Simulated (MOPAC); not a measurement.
Input for MOPAC: PM3 on AlH5O2 (SMILES O.[OH][AlH2]), a point of a bond scan (R = 3.643 Å).

```
PM3 1SCF PRECISE CHARGE=0 THREADS=1
AlH5O2

Al     0.63692755 1    -0.33807425 1    -0.21650134 1
H      1.88961875 1    -3.27321368 1     1.54045334 1
H      1.63708861 1     0.67314437 1    -0.92459902 1
O     -0.97879255 1    -0.43238693 1    -0.86834801 1
H     -1.40640006 1    -1.25386387 1    -1.10928588 1
O     -0.12701361 1     0.91550239 1     1.16270811 1
H     -1.04335860 1     0.90073738 1     0.82909523 1
H      0.19748522 1     1.82424557 1     1.11703438 1
```

The log:

```
*******************************************************************************
 **                                                                           **
 **                              MOPAC v23.2.5                                **
 **                                                                           **
 *******************************************************************************
 ** MOPAC's Digital Object Identifier: https://doi.org/10.5281/zenodo.6511958 **
 **                                                                           **
 ** Please cite the open-source release paper for use of this MOPAC version:  **
 ** J. E. Moussa and J. J. P. Stewart (2026)                                  **
 ** MOPAC: An open-source semiempirical molecular orbital program             **
 ** J. Open Source Softw., 11(119), 8025, https://doi.org/10.21105/joss.08025 **
 *******************************************************************************

                              PM3 CALCULATION RESULTS

 *******************************************************************************
 *  PM3        - The PM3 Hamiltonian to be used
 *
 *
 *
 *                 CHARGE ON SYSTEM = 0
 *
 *
 *
 *  PRECISE    - TIGHTER CRITERIA TO BE USED
 *  1SCF       - DO 1 SCF AND THEN STOP
 *  THREADS=1  - MULTI-THREADING NOT USED
 *  T=         - A TIME OF 172800.0 SECONDS REQUESTED
 *  DUMP=N     - RESTART FILE WRITTEN EVERY 7200.0 SECONDS REQUESTED
 *******************************************************************************
PM3 1SCF PRECISE CHARGE=0 THREADS=1
 AlH5O2

   ATOM   CHEMICAL          X               Y               Z
  NUMBER   SYMBOL      (ANGSTROMS)     (ANGSTROMS)     (ANGSTROMS)

     1      Al          0.63692755  *  -0.33807425  *  -0.21650134  *
     2       H          1.88961875  *  -3.27321368  *   1.54045334  *
     3       H          1.63708861  *   0.67314437  *  -0.92459902  *
     4       O         -0.97879255  *  -0.43238693  *  -0.86834801  *
     5       H         -1.40640006  *  -1.25386387  *  -1.10928588  *
     6       O         -0.12701361  *   0.91550239  *   1.16270811  *
     7       H         -1.04335860  *   0.90073738  *   0.82909523  *
     8       H          0.19748522  *   1.82424557  *   1.11703438  *



          CARTESIAN COORDINATES

    NO.       ATOM           X           Y           Z

     1        Al          0.6369     -0.3381     -0.2165
     2         H          1.8896     -3.2732      1.5405
     3         H          1.6371      0.6731     -0.9246
     4         O         -0.9788     -0.4324     -0.8683
     5         H         -1.4064     -1.2539     -1.1093
     6         O         -0.1270      0.9155      1.1627
     7         H         -1.0434      0.9007      0.8291
     8         H          0.1975      1.8242      1.1170

  H: (PM3): J. J. P. STEWART, J. COMP. CHEM. 10, 209 (1989).
  O: (PM3): J. J. P. STEWART, J. COMP. CHEM. 10, 209 (1989).
 Al: (PM3): J. J. P. STEWART, J. COMP. CHEM. 10, 209 (1989).

           Empirical Formula: H5 O2 Al  =     8 atoms



      MOLECULAR POINT GROUP   :   C1


      RHF CALCULATION, NO. OF DOUBLY OCCUPIED LEVELS = 10



 ALL CONVERGERS ARE NOW FORCED ON
 SHIFT=10, PULAY ON, CAMP-KING ON
 AND ITERATION COUNTER RESET



 -------------------------------------------------------------------------------
 PM3 1SCF PRECISE CHARGE=0 THREADS=1
 AlH5O2



     1SCF WAS SPECIFIED, SO BFGS WAS NOT USED
     SCF FIELD WAS ACHIEVED


                              PM3 CALCULATION
                                                       MOPAC v23.2.5 Linux




          FINAL HEAT OF FORMATION =          9.05798 KCAL/MOL =      37.89860 KJ/MOL


          COSMO AREA              =        113.99 SQUARE ANGSTROMS
          COSMO VOLUME            =         93.70 CUBIC ANGSTROMS

          IONIZATION POTENTIAL    =          7.077720 EV
          HOMO LUMO ENERGIES (EV) =         -7.078 -2.090
          NO. OF FILLED LEVELS    =         10
          MOLECULAR WEIGHT        =         64.0198         POINT GROUP:  C1

          MOLECULAR DIMENSIONS (Angstroms)

            Atom       Atom       Distance
            H     8    H     2     5.38764
            H     5    H     3     3.50471
            H     3    O     6     2.25216


          SCF CALCULATIONS        =          1





   ATOM   CHEMICAL          X               Y               Z
  NUMBER   SYMBOL      (ANGSTROMS)     (ANGSTROMS)     (ANGSTROMS)

     1      Al          0.63692755  *  -0.33807425  *  -0.21650134  *
     2       H          1.88961875  *  -3.27321368  *   1.54045334  *
     3       H          1.63708861  *   0.67314437  *  -0.92459902  *
     4       O         -0.97879255  *  -0.43238693  *  -0.86834801  *
     5       H         -1.40640006  *  -1.25386387  *  -1.10928588  *
     6       O         -0.12701361  *   0.91550239  *   1.16270811  *
     7       H         -1.04335860  *   0.90073738  *   0.82909523  *
     8       H          0.19748522  *   1.82424557  *   1.11703438  *

                             CARTESIAN COORDINATES

   1   Al        0.636927550    -0.338074250    -0.216501340
   2    H        1.889618750    -3.273213680     1.540453340
   3    H        1.637088610     0.673144370    -0.924599020
   4    O       -0.978792550    -0.432386930    -0.868348010
   5    H       -1.406400060    -1.253863870    -1.109285880
   6    O       -0.127013610     0.915502390     1.162708110
   7    H       -1.043358600     0.900737380     0.829095230
   8    H        0.197485220     1.824245570     1.117034380


           Empirical Formula: H5 O2 Al  =     8 atoms



      MOLECULAR POINT GROUP   :   C1


                  EIGENVALUES
 -39.64665 -35.29110 -19.72023 -17.16544 -16.62737 -14.83579 -12.70440 -12.47881
 -10.57058  -7.07772  -2.09016  -0.95434   0.85889   2.05855   3.34677   3.47944
   5.44422


              NET ATOMIC CHARGES AND DIPOLE CONTRIBUTIONS

  ATOM NO.   TYPE          CHARGE      No. of ELECS.   s-Pop       p-Pop
    1         Al           0.476550        2.5235     0.46526     2.05819
    2          H          -0.147611        1.1476     1.14761
    3          H          -0.204858        1.2049     1.20486
    4          O          -0.570684        6.5707     1.76497     4.80572
    5          H           0.213528        0.7865     0.78647
    6          O          -0.246455        6.2465     1.70557     4.54089
    7          H           0.246586        0.7534     0.75341
    8          H           0.232944        0.7671     0.76706
 DIPOLE           X         Y         Z       TOTAL
 POINT-CHG.    -1.117     2.808     1.420     3.339
 HYBRID        -0.917     0.208    -0.233     0.969
 SUM           -2.033     3.016     1.187     3.826


          ATOMIC ORBITAL ELECTRON POPULATIONS

     Atom    s        px        py        pz
    1 Al   0.46526   0.70198   0.83445   0.52175
    2  H   1.14761
    3  H   1.20486
    4  O   1.76497   1.53986   1.43806   1.82780
    5  H   0.78647
    6  O   1.70557   1.34400   1.34739   1.84950
    7  H   0.75341
    8  H   0.76706

 **********************
 *                    *
 * JOB ENDED NORMALLY *
 *                    *
 **********************




 == MOPAC DONE ==
```

The run finished.

Cost: roughly 0.10 core-seconds.
